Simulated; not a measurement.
Nb(NEt)(OMe)3 (C₅H₁₄NNbO₃). Charge 0, multiplicity 1. Geometry r2SCAN-D4/def2-SVP.

Cartesian coordinates in Å:
```
Nb -0.409 -0.905 -0.392
N 0.044 0.776 -0.071
C 0.437 2.113 0.230
C 1.402 2.191 1.412
H 0.911 2.574 -0.659
H -0.460 2.728 0.446
H 1.684 3.235 1.624
H 0.938 1.766 2.316
H 2.319 1.619 1.201
O 1.163 -1.974 -0.268
C 2.535 -1.958 -0.002
H 2.745 -2.433 0.973
H 2.932 -0.926 0.022
H 3.081 -2.521 -0.780
O -1.163 -0.987 -2.141
C -1.504 -0.224 -3.260
H -1.250 0.843 -3.118
H -2.588 -0.299 -3.460
H -0.968 -0.592 -4.154
O -1.685 -1.422 0.927
C -2.390 -0.988 2.052
H -2.137 0.056 2.314
H -2.159 -1.630 2.921
H -3.478 -1.045 1.868
```

In the def2 sets Nb takes a core potential; there is no spin–orbit coupling. Single mean-field runs in def2-TZVP are fitted with def2-universal-jkfit.

Problem. Estimate the orbital energies around the gap (eV) with PBE-D4/def2-SVP, PBE-D4/def2-TZVP, r2SCAN-D4/def2-TZVP, PBE0-D4/def2-TZVP, r2SCAN0-D4/def2-TZVP.

Solution. 
| orbital | PBE-D4/def2-SVP | PBE-D4/def2-TZVP | r2SCAN-D4/def2-TZVP | PBE0-D4/def2-TZVP | r2SCAN0-D4/def2-TZVP |
| --- | --- | --- | --- | --- | --- |
| HOMO−13 | -10.53 | -10.61 | -11.04 | -12.31 | -12.60 |
| HOMO−12 | -10.51 | -10.58 | -11.01 | -12.27 | -12.57 |
| HOMO−11 | -10.36 | -10.43 | -10.85 | -12.10 | -12.38 |
| HOMO−10 | -9.50 | -9.54 | -9.89 | -11.09 | -11.32 |
| HOMO−9 | -8.74 | -8.80 | -9.14 | -10.30 | -10.53 |
| HOMO−8 | -8.52 | -8.59 | -8.93 | -10.09 | -10.31 |
| HOMO−7 | -7.35 | -7.46 | -7.78 | -9.02 | -9.24 |
| HOMO−6 | -7.35 | -7.46 | -7.78 | -9.01 | -9.23 |
| HOMO−5 | -6.80 | -6.92 | -7.25 | -8.47 | -8.70 |
| HOMO−4 | -6.21 | -6.35 | -6.67 | -7.87 | -8.10 |
| HOMO−3 | -6.21 | -6.34 | -6.67 | -7.87 | -8.10 |
| HOMO−2 | -6.08 | -6.21 | -6.54 | -7.72 | -7.96 |
| HOMO−1 | -5.70 | -5.80 | -6.04 | -7.09 | -7.26 |
| HOMO | -5.63 | -5.74 | -5.98 | -7.02 | -7.20 |
| LUMO | -0.64 | -0.80 | -0.66 | 0.01 | 0.11 |
| LUMO+1 | -0.60 | -0.76 | -0.63 | 0.06 | 0.14 |
| LUMO+2 | -0.47 | -0.64 | -0.28 | 0.10 | 0.32 |
| LUMO+3 | 0.05 | -0.19 | 0.05 | 0.62 | 0.81 |
| LUMO+4 | 0.05 | -0.18 | 0.06 | 0.64 | 0.83 |
| LUMO+5 | 0.24 | 0.00 | 0.49 | 0.69 | 0.99 |

Wall times with 24 atoms in the input: PBE-D4/def2-SVP single point, 1.9 s; PBE-D4/def2-TZVP single point, 2.3 s; r2SCAN-D4/def2-TZVP single point, 2.6 s; r2SCAN0-D4/def2-TZVP single point, 2.9 s; PBE0-D4/def2-TZVP single point, 4 s. They ran on one NVIDIA H100 GPU, with 2 threads of AMD EPYC 7R13. Launch command: `dft run in.yaml --threads 2 --pin off --events-out ev --progress --plain --max-ram 20480MiB --backend cuda --devices 0, --max-vram 18GiB`. This isn't a like-for-like benchmark. The hosts and some GPUs were shared with other jobs. The program was a development build.
